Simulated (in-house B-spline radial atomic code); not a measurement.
Ionisation energies with and without relativity, with size and susceptibility from the Dirac run. Dirac energy differences include first-order Breit, QED and recoil terms. NIST's values go from ground level to ground level; the uncertainty of those that are theory runs from under 0.1 % in few-electron ions to several per cent in heavy many-electron ones. Computed with a B-spline radial code for spherical atoms: non-relativistic Hartree-Fock and Dirac-Hartree-Fock, averages of the configuration (point nuclei without relativity, finite nuclei with it).

For ions that NIST doesn't list, the configuration is carried over from the isoelectronic series.

```
 ion      configuration  configuration after  ionisation non-relativistic (eV)  ionisation Dirac Breit and QED (eV)  tabulated value (eV)    tabulated kind  radius at density 0.001 (bohr)  diamagnetic susceptibility (10⁻⁶ cm³/mol)
 O2+       [He] 2s2 2p2         [He] 2s2 2p1                             53.17                                53.16              54.93554    semi-empirical                           2.552                                    -4.0158
Sn2+      [Kr] 4d10 5s2        [Kr] 4d10 5s1                                 ?                                    ?                     ?          measured                               ?                                          ?
Hf2+      [Xe] 4f14 5d2        [Xe] 4f14 5d1                                 ?                                    ?                     ?  tabulated theory                               ?                                          ?
Fm2+          [Rn] 5f12            [Rn] 5f11                             32.21                                23.38                  23.2    semi-empirical                           3.479                                    -41.255
Ds2+  [Rn] 5f14 6d6 7s2    [Rn] 5f14 6d5 7s2                                 -                                31.72                     -                 -                           3.971                                    -50.428
```

Question: Fill in the row of Sn2+.

Answer: ionisation non-relativistic (eV): 27.44; ionisation Dirac Breit and QED (eV): 28.52; tabulated value (eV): 30.506; radius at density 0.001 (bohr): 3.751; diamagnetic susceptibility (10⁻⁶ cm³/mol): -27.59.

Question: Fill in the row of Hf2+.

Answer: ionisation non-relativistic (eV): 21.52; ionisation Dirac Breit and QED (eV): 20.70; tabulated value (eV): 22.55; radius at density 0.001 (bohr): 3.711; diamagnetic susceptibility (10⁻⁶ cm³/mol): -31.715.

Cost: 19 timed runs behind this needed 0.03 to 2.4 s of wall time each (median 0.86 s), on one thread (processor not recorded).
